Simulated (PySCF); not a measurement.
Species: C3H9NOSi2.
Z-matrix (Å and degrees, PBE0-D3(BJ)/def2-SVP geometry), rows numbered from 1:
```
C 
N   1  1.2618
Si  2  1.7532  1  123.89
C   3  1.8879  2  110.34  1   130.44
C   4  1.5460  3  107.71  2   138.03
Si  5  1.8959  4  106.74  3   -31.05
O   3  1.6716  2  109.29  1  -119.66
H   1  1.1067  2  120.60  3  -179.64
H   1  1.1128  2  124.50  3     0.45
H   3  1.4985  2  110.42  1     1.18
H   4  1.1017  3  113.85  2   -96.70
H   4  1.1040  3  105.77  2    19.92
H   5  1.1038  4  110.26  3    85.28
H   5  1.1018  4  112.27  3  -156.24
H   6  1.4916  5  113.79  4   145.39
H   6  1.4938  5  113.23  4   -89.42
```

Linear response at CAM-B3LYP/def2-SVPD (PySCF, frozen core in the response, non-relativistic). Isolated species at its PBE0-D3(BJ)/def2-SVP geometry (one conformer only).

Static isotropic polarisability: 93.47 au (13.85 Å³), principal values 81.1, 83.4, 115.9 au.

What is the polarisability at 1064 nm and at the sodium D line?

94.32 au at 1064 nm (+0.9 %), 96.34 au at 589.3 nm (+3.1 %). The rise at 589.3 nm is 3.36 times that at 1064 nm; a pure ω² law gives 3.26. The lowest singlet lies at 306 nm, shorter than both wavelengths.

What is the isotropic C6 coefficient between two such molecules, C6 = (3/π)∫α(iω)² dω?

3368 au (Eh·bohr⁶) by a ten-point quadrature over imaginary frequencies, which is 2010 eV·Å⁶ or 194 J·nm⁶/mol.

Which effective excitation energy ω̄ makes London's formula C6 = (3/4)α²ω̄ exact here?

ω̄ = 4·C6/(3α²) = 0.514 Eh = 14.0 eV. A one-pole form α(ω) = α/(1 − ω²/ω̄²) fitted to the 1064 nm value gives 12.3 eV. London's choice of the ionisation energy (9.36 eV, ΔSCF at the same level) gives C6 = 2250 au, 33 % too low.

What three-body coefficient follows from the one-pole estimate C9 = (3/4)·α·C6?

236000 au. This is an estimate from the two numbers above, not a computed integral.

How many electrons N does the Slater–Kirkwood formula C6 = (3/4)·√N·α^(3/2) need to give this C6?

N = (4·C6/3)²/α³ = 24.7; the species has 70 electrons in all.

The lowest 10 singlets have (eV, f): 4.05, 0.000; 6.85, 0.045; 6.98, 0.040; 7.27, 0.013; 7.46, 0.017; 7.59, 0.057; 7.65, 0.005; 7.75, 0.013; 7.82, 0.010; 7.93, 0.117. What share of the static polarisability do they carry in the sum over states α = Σ f/ω²?

4.19 au, 4.5 % of α; the largest term, 1.38 au, is that of the state at 7.93 eV. Their oscillator strengths add up to 0.32. Higher states carry the rest.

The TDDFT CAM-B3LYP/def2-SVPD run behind this (16 atoms in its input) took 6 min of wall time on one thread of Arm Neoverse N1, with a peak memory of 1.1 GiB. The host was shared with other jobs, which can slow a run.
